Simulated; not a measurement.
Results of a calculation; reference values are marked as such.
All-electron atom: Rn3+ in [Hg] 6p3. Code: a radial shooting solver on a logarithmic mesh with Libxc functionals. Model: Dirac Kohn-Sham, PBE, spin-unpolarised, spherical densities, finite nucleus; open shells are shared between the two j in proportion to 2j + 1; Fermi nuclear charge, rms radius 5.6915 fm.

Normalised radial functions P(r) = r R(r) (large component), r in bohr:

```
   r/bohr * 5p3/2, o 5d3/2, + 6s1/2 (the largest magnitude, 1.23, reaches the edge; | marks zero, & curves that meet)
 0.001428                             &+
  0.00192                             & +
 0.002602                             & +
 0.003498                             & +
 0.004703                             o*+
 0.006323                             o*+
  0.00857                             o &
  0.01152                             o +*
  0.01549                             |&   *
  0.02099                            +|o    *
  0.02823                          +  | o    *
  0.03795                         +   |   o   *
  0.05143                          +  |    *o
  0.06915                             &       o
  0.09297                      *      |   +    o
    0.125                  *          |    + o
   0.1694                        *    o+
   0.2278                    o   +    |       *
   0.3062                o     +      |               *
    0.415                       o     |+     *
   0.5579                *            |        o+
   0.7501  *                          |       +             o
    1.017     *                 +     |                       o
    1.367           +    *            |                o
    1.838          +              *   |       o
    2.471                  +         *| o
    3.348                         +   &
    4.502                            +&
    6.053                             &
```

5p3/2: eigenvalue -150.28 eV, 3 radial nodes at r = 0.0678, 0.193, 0.462 bohr, <r> = 0.895 bohr, 90 % of the charge inside 1.28 bohr. 5d3/2: eigenvalue -79.810 eV, 2 radial nodes at r = 0.168, 0.473 bohr, <r> = 1.05 bohr, 90 % of the charge inside 1.55 bohr. 6s1/2: eigenvalue -50.765 eV, 5 radial nodes at r = 0.0173, 0.0703, 0.181, 0.403, 0.904 bohr, <r> = 1.78 bohr, 90 % of the charge inside 2.53 bohr.

Timing: the run behind this took 0.17 s of wall time on one thread (processor not recorded).
